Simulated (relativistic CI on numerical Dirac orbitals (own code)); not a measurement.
Energy levels of No IX

Method of calculation: Dirac-Coulomb-Breit CI, orbitals from a KLI potential per configuration, QED by a radiative potential, unscaled Slater integrals (own radial code, finite nucleus).

CI space (outside the closed core [Xe] 4f14 5d10): 5f⁸6s²6p⁶, 5f⁹6s²6p⁵, 5f¹⁰6s6p⁵. Levels of other configurations are missing.

| No. | Configuration | Term | J | E (eV) | % | Next component (%) | jj configuration (%) |
| --- | --- | --- | --- | --- | --- | --- | --- |
| 1 | 5f⁹(6H°)6p⁵ | ⁷I | 9 | 0.0000 | 71 | 23 ⁵K | 5f7/2^3 6p3/2^3 (60) |
| 2 | 5f⁸6s²6p⁶ | ⁷F | 6 | 0.1486 | 51 | 26 ⁵G | 5f7/2^2 (40) |
| 3 | 5f⁸6s²6p⁶ | ⁵D | 4 | 0.9688 | 32 | 26 ⁷F | 5f7/2^2 (52) |
| 4 | 5f⁸6s²6p⁶ | ⁷F | 5 | 1.5507 | 59 | 14 ⁵G | 5f5/2^5 5f7/2^3 (47) |
| 5 | 5f⁸6s²6p⁶ | ⁷F | 2 | 1.6205 | 24 | 19 ⁵D | 5f7/2^2 (40) |
| 6 | 5f⁹(6H°)6p⁵ | ⁷H | 8 | 1.6420 | 42 | 37 ⁵I | 5f7/2^3 6p3/2^3 (68) |
| 7 | 5f⁹(6F°)6p⁵ | ⁷G | 7 | 1.6628 | 41 | 31 ⁵H | 5f7/2^3 6p3/2^3 (60) |
| 8 | 5f⁹(4F°)6p⁵ | ⁵G | 6 | 1.6673 | 53 | 16 ³H | 5f7/2^3 6p3/2^3 (66) |
| 9 | 5f⁸6s²6p⁶ | ⁷F | 3 | 2.0859 | 51 | 21 ⁵D | 5f5/2^5 5f7/2^3 (55) |
| 10 | 5f⁹(6H°)6p⁵ | ⁷I | 8 | 2.1250 | 70 | 15 ⁵I | 5f5/2^5 5f7/2^4 6p3/2^3 (70) |
| 11 | 5f⁹(6H°)6p⁵ | ⁵G | 6 | 2.4114 | 25 | 25 ⁷G | 5f7/2^3 6p3/2^3 (45) |
| 12 | 5f⁹(4F°)6p⁵ | ⁵F | 5 | 2.4807 | 24 | 20 ³G | 5f7/2^3 6p3/2^3 (70) |
| 13 | 5f⁸6s²6p⁶ | ⁷F | 1 | 2.5432 | 51 | 26 ⁵D | 5f5/2^5 5f7/2^3 (49) |
| 14 | 5f⁸6s²6p⁶ | ⁷F | 0 | 2.5851 | 48 | 27 ⁵D | 5f5/2^4 5f7/2^4 (36) |
| 15 | 5f⁹(4G°)6p⁵ | ⁵H | 7 | 2.9332 | 32 | 23 ⁷I | 5f5/2^5 5f7/2^4 6p3/2^3 (51) |
| 16 | 5f⁸6s²6p⁶ | ⁷F | 6 | 3.1098 | 16 | 15 ³H | 5f7/2^2 (37) |
| 17 | 5f⁹(4F°)6p⁵ | ³D | 3 | 3.1173 | 33 | 16 ³F | 5f7/2^3 6p3/2^3 (75) |
| 18 | 5f⁹(6H°)6p⁵ | ⁷G | 5 | 3.2378 | 21 | 18 ⁷F | 5f5/2^5 5f7/2^4 6p3/2^3 (38) |
| 19 | 5f⁹(6H°)6p⁵ | ⁷G | 4 | 3.3436 | 21 | 16 5f⁸6s²6p⁶ ⁷F | 5f7/2^3 6p3/2^3 (41) |
| 20 | 5f⁹(6F°)6p⁵ | ⁷G | 7 | 3.3639 | 48 | 18 ⁷H | 5f5/2^5 5f7/2^4 6p3/2^3 (58) |
| 21 | 5f⁹(6H°)6p⁵ | ⁷H | 6 | 3.4476 | 24 | 18 ⁵H | 5f5/2^5 5f7/2^4 6p3/2^3 (58) |
| 22 | 5f⁹(6H°)6p⁵ | ⁵G | 5 | 3.5427 | 40 | 29 ⁷G | 5f5/2^5 5f7/2^4 6p3/2^3 (69) |
| 23 | 5f⁹(6F°)6p⁵ | ⁷D | 4 | 3.5694 | 15 | 14 ⁵D | 5f5/2^5 5f7/2^4 6p3/2^3 (37) |
| 24 | 5f⁹(2K°)6p⁵ | ³L | 9 | 3.5699 | 25 | 19 ⁵K | 5f5/2^5 5f7/2^4 6p3/2^3 (51) |
| 25 | 5f⁸6s²6p⁶ | ⁷F | 2 | 3.6740 | 33 | 9 5f⁹6s²6p⁵ ³P | 5f7/2^3 6p3/2^3 (46) |
| 26 | 5f⁹(6F°)6p⁵ | ⁵G | 6 | 3.7408 | 38 | 24 ⁷F | 5f7/2^3 6p3/2^3 (43) |
| 27 | 5f⁹(4G°)6p⁵ | ³F | 4 | 3.7502 | 11 | 9 5f⁸6s²6p⁶ ³H | 5f5/2^5 5f7/2^3 (23) |
| 28 | 5f⁹(6H°)6p⁵ | ⁷G | 3 | 3.7658 | 25 | 17 ⁵F | 5f7/2^3 6p3/2^3 (43) |
| 29 | 5f⁹(6H°)6p⁵ | ⁷H | 7 | 3.8435 | 22 | 21 ⁵I | 5f5/2^5 5f7/2^4 6p3/2^3 (46) |
| 30 | 5f⁹(4D°)6p⁵ | ³D | 1 | 3.9040 | 28 | 16 ¹P | 5f7/2^3 6p3/2^3 (77) |

Energies count from the lowest computed level. Percentages are summed over parent terms; the parents shown are those of the largest component, closed shells are left out there. Filled j subshells are mostly left out of the jj labels.

The mean weight of the leading LS term, summed over parents, in these 30 levels is 36 %, and that of the leading jj configuration (from the same eigenvectors) 52 %, so jj coupling describes them better and the LS labels are nominal.

At this charge configurations can still be misplaced by up to about 7 % of their energy. Terms inside the open d or f shell come out 10 to 20 % too wide with unscaled integrals. Levels and lines within the n = 5 or 6 shells can be off by up to 10 % or somewhat more, and those that change n by about 2 %, since core polarisation is missing. Levels that differ in their count of f electrons can be misplaced by several ten thousand cm⁻¹, since the correlation energy of f electrons is missing or only estimated; rates across such gaps can be off by orders of magnitude. The computed lowest level isn't the tabulated ground level, which NIST ASD gives as 5f8 7F6.

LS names give the leading component of a level, which can be under half, so a name can repeat, a term be missing and a line seem to break the LS rules.

Cost: the run behind this took 4.4 s of wall time on one thread (processor not recorded).
